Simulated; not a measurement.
The hassium ion Hs2+, configuration [Rn] 5f14 6d5 7p1 (not the ground configuration). Calculated with a radial shooting solver on a logarithmic mesh with Libxc functionals: Dirac Kohn-Sham, PBE, spin-unpolarised, spherical densities, finite nucleus; open shells fill j = l - 1/2 first; Fermi nuclear charge, rms radius 5.97 fm (estimated from 0.836 A^(1/3) + 0.57 fm).

Normalised radial functions P(r) = r R(r) (large component), r in bohr:

```
   r/bohr * 6p3/2 (the largest magnitude, 0.916, reaches the edge; | marks zero)
 0.000463                             *
0.0007482                             *
 0.001209                             *
 0.001954                             *
 0.003158                             |*
 0.005104                             |*
 0.008314                             | *
  0.01344                             |   *
  0.02171                             |     *
  0.03509                             |    *
  0.05671                           * |
  0.09165                     *       |
   0.1481                             | *
   0.2394                             |          *
   0.3868                  *          |
   0.6251                      *      |
    1.018                             |                          *
    1.646                             |                      *
     2.66                             |    *
    4.298                             *
    6.946                             *
    11.23                             *
```

6p3/2: eigenvalue -60.228 eV, 4 radial nodes at r = 0.0509, 0.142, 0.316, 0.686 bohr, <r> = 1.36 bohr, 90 % of the charge inside 1.94 bohr.

The run behind this took 0.27 s of wall time on one thread (processor not recorded).
